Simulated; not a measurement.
Values are calculated unless marked as measured or tabulated.
Species: Si. Configuration: [Ne] 3s2 3p2. Code: a radial shooting solver on a logarithmic mesh with Libxc functionals. Model: Dirac Kohn-Sham, BLYP, spin-unpolarised, spherical densities, finite nucleus; open shells fill j = l - 1/2 first; Fermi nuclear charge, rms radius 3.1224 fm.

Radial electron density D(r) = 4 pi r^2 rho(r):

```
   r/bohr * D(r) (the largest magnitude, 15.9, reaches the edge; | marks zero)
 0.003574 |*
  0.00458 |*
 0.005916 | *
 0.007582 |   *
 0.009793 |     *
  0.01255 |        *
  0.01621 |            *
  0.02077 |                  *
  0.02684 |                          *
  0.03439 |                                  *
  0.04442 |                                            *
  0.05692 |                                                   *
  0.07353 |                                                      *
  0.09423 |                                                   *
   0.1217 |                                            *
    0.156 |                                    *
   0.2015 |                                 *
   0.2582 |                                      *
   0.3335 |                                              *
   0.4274 |                                                *
   0.5521 |                                        *
   0.7075 |                         *
   0.9139 |            *
    1.171 |      *
    1.513 |     *
    1.939 |     *
    2.504 |    *
    3.209 |  *
    4.145 |*
    5.312 *
    6.862 *
    8.793 *
```

D(r) has 3 maxima, at r = 0.0747, 0.404, 1.82 bohr, and minima at 0.195, 1.37 bohr, inside which lie 2.20, 10.39 electrons.

Run time: the calculation behind this needed 0.08 s (wall time) on one thread of Intel Xeon Platinum 8488C. The host was shared with other jobs.
